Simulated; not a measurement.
`[OH][Ge@H]1[SiH2][Si@H]1F`. Charge 0, multiplicity 1.

```json
{"atom": "O1", "x (Å)": "0.654", "y (Å)": "1.283", "z (Å)": "-2.042"}
{"atom": "Ge2", "x (Å)": "-0.021", "y (Å)": "1.128", "z (Å)": "-0.402"}
{"atom": "Si3", "x (Å)": "-1.026", "y (Å)": "-1.053", "z (Å)": "0.010"}
{"atom": "Si4", "x (Å)": "0.660", "y (Å)": "-0.309", "z (Å)": "1.371"}
{"atom": "F5", "x (Å)": "2.016", "y (Å)": "-1.041", "z (Å)": "1.803"}
{"atom": "H6", "x (Å)": "0.978", "y (Å)": "0.445", "z (Å)": "-2.383"}
{"atom": "H7", "x (Å)": "-0.547", "y (Å)": "2.534", "z (Å)": "-0.078"}
{"atom": "H8", "x (Å)": "-2.365", "y (Å)": "-1.619", "z (Å)": "0.332"}
{"atom": "H9", "x (Å)": "-0.430", "y (Å)": "-1.750", "z (Å)": "-1.168"}
{"atom": "H10", "x (Å)": "0.079", "y (Å)": "0.381", "z (Å)": "2.556"}
```

(1) What are the harmonic wavenumbers in cm⁻¹ at PBE0-D4/def2-TZVP (finite differences of forces, unscaled)? (Estimate.)

(2) Is this a minimum?

(3) Give the ideal-gas thermochemistry at 298.15 K and 1 bar (rigid rotor, harmonic oscillator; point group C1, symmetry number 1).

## Answers

(1) Computed: 85, 107, 156, 184, 231, 262, 326, 350, 451, 468, 547, 602, 664, 686, 717, 775, 884, 925, 954, 2146, 2184, 2196, 2210, 3888.

(2) Yes, all 24 modes are real.

(3) Zero-point energy 131.6 kJ/mol; H(298) − E = 157.0 kJ/mol; entropy 385.3 J/(mol·K), of which translation 172.8, rotation 120.1, vibration 92.3; G(298) − E = 42.1 kJ/mol. Modes under 100 cm⁻¹ are hindered rotations or soft bends, so the harmonic entropy is rough.

Wall times of runs on this molecule (10 atoms): PBE0-D4/def2-TZVP relaxation, 29 s; PBE0-D4/def2-TZVP vibrational analysis, 1.7 min. They ran on 4 threads of Intel Xeon 6975P-C. The hosts were shared, and the program was a development build.
